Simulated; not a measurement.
C$_{2}$H$_{9}$InN (SMILES [CH3][In+]([CH3])<-[NH3]), charge +1, singlet, geometry from GFN2-xTB (such geometries of metal compounds can be far from the true shape) (core potentials on In); the program with B3LYP/def2-SV(P).

A correct input:

Input for the program:
Input:
```yaml
crystal:
  periodic: [false, false, false]
  atoms:
    - {symbol: In, position_ang: [0.01029216, 0.25808808, 0.06989038]}
    - {symbol: C, position_ang: [1.73797640, 0.84692082, -1.26039157]}
    - {symbol: H, position_ang: [2.61736320, 0.31016744, -0.90906612]}
    - {symbol: H, position_ang: [1.88244548, 1.92293075, -1.18576466]}
    - {symbol: H, position_ang: [1.47689291, 0.55587623, -2.27634374]}
    - {symbol: C, position_ang: [-1.69717134, 0.22996896, 1.54824413]}
    - {symbol: H, position_ang: [-2.56637048, -0.17166069, 1.03031352]}
    - {symbol: H, position_ang: [-1.87885657, 1.24785044, 1.88771495]}
    - {symbol: H, position_ang: [-1.40043788, -0.41034404, 2.37695452]}
    - {symbol: N, position_ang: [-0.08325956, -2.14434856, -0.57701847]}
    - {symbol: H, position_ang: [-0.74633417, -2.31444460, -1.33208764]}
    - {symbol: H, position_ang: [-0.36877472, -2.74357612, 0.19645205]}
    - {symbol: H, position_ang: [0.81774317, -2.49401433, -0.90078781]}
basis:
  gaussian:
    orbitals: def2-SV_P_.json
hamiltonian:
  xc: b3lyp
total_charge: 1
```
The basis file holds def2-SV(P) in the JSON format of the Basis Set Exchange.

It converges to -326.23445 Eh.

Edit:
```diff
 crystal:
-  periodic: [false, false, false]
   atoms:
```

Question: What happens when this is run?

Answer: periodic was left out. The program stops before any SCF cycle: `Error: YAML parse error: error: line 2 column 3: crystal: missing field 'lattice' (a structure is typed as 'lattice' and 'atoms', a molecule's as 'atoms' in Å alone, or read from a run's directory, 'checkpoint')`.

Edit:
```diff
-    - {symbol: H, position_ang: [-2.56637048, -0.17166069, 1.03031352]}
+    - {symbol: H, position_ang: [-1.95793108, 0.10948007, 1.39286495]}
```

Question: What does the program do after this edit?

Answer: Two atoms were placed far too close. The run ends without an error, but with the wrong result: -323.29358 Eh against -326.23445 Eh for the correct input (2.94 Eh).

Edit:
Input:
```diff
   atoms:
-    - {symbol: In, position_ang: [0.01029216, 0.25808808, 0.06989038]}
-    - {symbol: C, position_ang: [1.73797640, 0.84692082, -1.26039157]}
-    - {symbol: H, position_ang: [2.61736320, 0.31016744, -0.90906612]}
-    - {symbol: H, position_ang: [1.88244548, 1.92293075, -1.18576466]}
-    - {symbol: H, position_ang: [1.47689291, 0.55587623, -2.27634374]}
-    - {symbol: C, position_ang: [-1.69717134, 0.22996896, 1.54824413]}
-    - {symbol: H, position_ang: [-2.56637048, -0.17166069, 1.03031352]}
-    - {symbol: H, position_ang: [-1.87885657, 1.24785044, 1.88771495]}
-    - {symbol: H, position_ang: [-1.40043788, -0.41034404, 2.37695452]}
-    - {symbol: N, position_ang: [-0.08325956, -2.14434856, -0.57701847]}
-    - {symbol: H, position_ang: [-0.74633417, -2.31444460, -1.33208764]}
-    - {symbol: H, position_ang: [-0.36877472, -2.74357612, 0.19645205]}
-    - {symbol: H, position_ang: [0.81774317, -2.49401433, -0.90078781]}
+    - {symbol: In, position_ang: [0.01944936, 0.48771579, 0.13207368]}
+    - {symbol: C, position_ang: [3.28429941, 1.60044840, -2.38179488]}
+    - {symbol: H, position_ang: [4.94609962, 0.58613151, -1.71788600]}
+    - {symbol: H, position_ang: [3.55730640, 3.63381247, -2.24077046]}
+    - {symbol: H, position_ang: [2.79092312, 1.05045383, -4.30166623]}
+    - {symbol: C, position_ang: [-3.20718902, 0.43457835, 2.92575738]}
+    - {symbol: H, position_ang: [-4.84973734, -0.32439169, 1.94701038]}
+    - {symbol: H, position_ang: [-3.55052434, 2.35809558, 3.56726426]}
+    - {symbol: H, position_ang: [-2.64644405, -0.77543785, 4.49179305]}
+    - {symbol: N, position_ang: [-0.15733777, -4.05223149, -1.09040688]}
+    - {symbol: H, position_ang: [-1.41036718, -4.37366642, -2.51728081]}
+    - {symbol: H, position_ang: [-0.69688322, -5.18460747, 0.37124057]}
+    - {symbol: H, position_ang: [1.54531063, -4.71300403, -1.70224226]}
 basis:
```

Question: What does the program do after this edit?

Answer: Coordinates in bohr were typed under position_ang. The run ends without an error, but with the wrong result: -324.82354 Eh against -326.23445 Eh for the correct input (885.4 kcal/mol).

Edit:
```diff
 total_charge: 1
+kpoints:
+  mp_grid: {grid: [1, 1, 1]}
```

Question: What happens when this is run?

Answer: A plane-wave key was typed in a Gaussian-basis run. The program stops before any SCF cycle: `Error: invalid value for 'basis.gaussian': such a run doesn't read kpoints; remove what it names`.
